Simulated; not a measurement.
The numbers below are computed, except where a source is named.
Isoelectronic series with 19 electrons, all held in the configuration [Ar] 4s1, which need not be the ground one along the series. Code: a radial shooting solver on a logarithmic mesh with Libxc functionals. Model: Dirac Kohn-Sham, PBE, spin-unpolarised, spherical densities, finite nucleus; Fermi nuclear charge, rms radius of each element as measured or else 0.836 A^(1/3) + 0.57 fm. Total energies (hartree) and mean radii <r> (bohr):

| ion | E (hartree) | 4s1/2 | 3p3/2 |
|---|---|---|---|
| K | -602.08908 | 5.007 | 1.438 |
| Cr5+ | -1043.24399 | 2.015 | 0.8793 |
| Cu10+ | -1612.78274 | 1.369 | 0.6425 |
| Se15+ | -2312.57205 | 1.047 | 0.5077 |
| Ru25+ | -4114.08556 | 0.7139 | 0.3582 |
| In30+ | -5223.10327 | 0.6152 | 0.3120 |
| Xe35+ | -6477.09156 | 0.5396 | 0.2763 |
| Pr40+ | -7881.7864 | 0.4797 | 0.2477 |
| Gd45+ | -9443.9593 | 0.4309 | 0.2243 |
| Tm50+ | -11171.8270 | 0.3902 | 0.2048 |
| W55+ | -13075.0382 | 0.3558 | 0.1883 |
| Au60+ | -15165.3956 | 0.3261 | 0.1741 |
| Po65+ | -17456.9719 | 0.3002 | 0.1617 |
| Ac70+ | -19967.2215 | 0.2773 | 0.1509 |
| Pu75+ | -22716.9682 | 0.2568 | 0.1413 |
| Es80+ | -25735.3465 | 0.2384 | 0.1327 |
| Rf85+ | -29054.3183 | 0.2215 | 0.1250 |
| Mt90+ | -32719.7667 | 0.2060 | 0.1181 |
| Fl95+ | -36789.3708 | 0.1916 | 0.1117 |

Cost: 19 timed runs behind this took 0.09 to 0.1 s of wall time each (median 0.09 s), on one thread (processor not recorded).
